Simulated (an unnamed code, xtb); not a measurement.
# Relative energy of two structures of C2HF3Ge

We compare X, a singlet given by its coordinates, with Y, `FC#[C][GeH]([F])[F]`, a singlet. Both are isolated molecules in the gas phase, relaxed with PBE0-D4/def2-SVP.

X (Å):

```csv
atom,x (Å),y (Å),z (Å)
C,-0.0594,0.3605,-0.0573
C,1.2302,0.0828,0.1418
F,-2.6764,0.1460,-0.7989
F,1.8101,-1.0424,-0.2023
F,2.1142,0.8655,0.7002
Ge,-1.2764,-0.9199,-0.9140
H,-0.4051,1.3409,0.2820
```

Close contacts (Å): C1–C2 1.33, C1–Ge6 1.96, C2–F4 1.31, C2–F5 1.31, F3–Ge6 1.76, C1–H7 1.09.

Y (Å):

```xyz
7

C    -1.3188   -0.8495    1.4794
C    -0.7291   -0.0643    0.7688
F    -1.9331   -1.6669    2.2193
F     1.6378    1.6149    0.4496
F     0.6631    0.3433   -1.7648
Ge    0.1668    1.1587   -0.3278
H    -0.5980    2.4169   -0.7137
```

Quicker runs give these differences E(Y) − E(X): GFN2-xTB +28.6 kcal/mol; HF/STO-3G −9.0 kcal/mol (at GFN2-xTB geometries); r2SCAN-D4/def2-SVP +10.4 kcal/mol (at GFN2-xTB geometries).

Task: Estimate E(Y) − E(X) at the level CCSD(T)/def2-SVP + ΔMP2/def2-TZVPP.

Result: Calculated at CCSD(T)/def2-SVP + ΔMP2/def2-TZVPP: E(Y) − E(X) = +3.1 kcal/mol, so structure X lies lower.

Level by level:

```json
{"level": "GFN2-xTB", "geometry": "GFN2-xTB", "E(Y) − E(X) (kcal/mol)": "+28.6", "departure from the last row (kcal/mol)": "+25.5", "job, with rough time for the two": "optimisation"}
{"level": "HF/STO-3G", "geometry": "GFN2-xTB", "E(Y) − E(X) (kcal/mol)": "−9.0", "departure from the last row (kcal/mol)": "−12.1", "job, with rough time for the two": "single point, 0.44 s"}
{"level": "r2SCAN-D4/def2-SVP", "geometry": "GFN2-xTB", "E(Y) − E(X) (kcal/mol)": "+10.4", "departure from the last row (kcal/mol)": "+7.3", "job, with rough time for the two": "single point, 4.3 s"}
{"level": "PBE0-D4/def2-SVP", "geometry": "PBE0-D4/def2-SVP", "E(Y) − E(X) (kcal/mol)": "+15.8", "departure from the last row (kcal/mol)": "+12.7", "job, with rough time for the two": "optimisation, 35 s"}
{"level": "HF/def2-SVP", "geometry": "PBE0-D4/def2-SVP", "E(Y) − E(X) (kcal/mol)": "+5.9", "departure from the last row (kcal/mol)": "+2.8", "job, with rough time for the two": "part of the CCSD(T) run"}
{"level": "MP2/def2-SVP", "geometry": "PBE0-D4/def2-SVP", "E(Y) − E(X) (kcal/mol)": "−1.2", "departure from the last row (kcal/mol)": "−4.4", "job, with rough time for the two": "part of the CCSD(T) run"}
{"level": "CCSD(T)/def2-SVP", "geometry": "PBE0-D4/def2-SVP", "E(Y) − E(X) (kcal/mol)": "+4.4", "departure from the last row (kcal/mol)": "+1.3", "job, with rough time for the two": "single point"}
{"level": "CCSD(T)/def2-SVP + ΔMP2/def2-TZVPP", "geometry": "PBE0-D4/def2-SVP", "E(Y) − E(X) (kcal/mol)": "+3.1", "departure from the last row (kcal/mol)": "", "job, with rough time for the two": "single point, 49 s"}
```

HF/STO-3G, MP2/def2-SVP put the two in the other order. The largest departure from CCSD(T)/def2-SVP + ΔMP2/def2-TZVPP is that of GFN2-xTB, 25.5 kcal/mol. The last row adds to CCSD(T) the change of the MP2 difference between the two basis sets, here −1.3 kcal/mol.

With harmonic frequencies from PBE0-D4/def2-SVP (ideal gas, rigid rotor, one conformer each, 298.15 K, 1 atm): on the last row, ΔE + ΔZPE = +0.9, ΔH = +1.1, ΔG = +0.9 kcal/mol.

The correlated steps freeze 14 core orbitals; the filled d shell of Ge is correlated, in a basis made for valence electrons. Codes used: unnamed code, xtb 6.7.1; the last row on 2 threads of Arm Neoverse V2 on a shared host.
